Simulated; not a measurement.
Reactions of `[SiH3]C[S][GaH2]`.

Program: an electronic-structure code. Geometries: PBE0-D4/def2-TZVP. ΔE: electronic, gas phase. CCSD(T)/CBS adds triple-zeta CCSD(T) − MP2 to the extrapolated MP2 energy (def2 sets, frozen cores). This one scheme is used for every species. Double bonds are as drawn, so ΔE can hold a change between cis and trans. def2 core potentials past Kr. For Ga, Sn outer-core shells are correlated without core-valence functions, which leaves a few kJ/mol of doubt a bond. Scalar relativity is left out up to krypton. Each species was taken in one conformer, which may not be the lowest.

Question: Order these by ΔE at CCSD(T)/CBS, lowest first. (An estimate is asked.)
A. `[SiH3]C[S][GaH2]` + `O/C=N/CF` → `O/C=[N]/[GaH2]` + `FCSC[SiH3]`
B. `[SiH3]C[S][GaH2]` + `[NH2][SnH2][OH]` → `[OH][SnH2][NH][SiH3]` + `C[S][GaH2]`
C. `[SiH3]C[S][GaH2]` + `OCF` → `FCOC[SiH3]` + `[SH][GaH2]`
D. `[SiH3]C[S][GaH2]` + H₂ → `[GaH3]` + `[SiH3]CS`

Answer: B (-16.2 kcal/mol), C (+10.9 kcal/mol), A (+15.3 kcal/mol), D (+21.6 kcal/mol).

Largest T1 diagnostic: 0.016, for `O/C=[N]/[GaH2]`.

Wall-clock times of runs on species here: PBE0-D4/def2-TZVP vibrational analysis (8 runs), 0.15 s to 2.2 min each. They ran on 2 threads of AMD EPYC 9R45 or Arm Neoverse V1 (where recorded). Some shared hosts; development build.
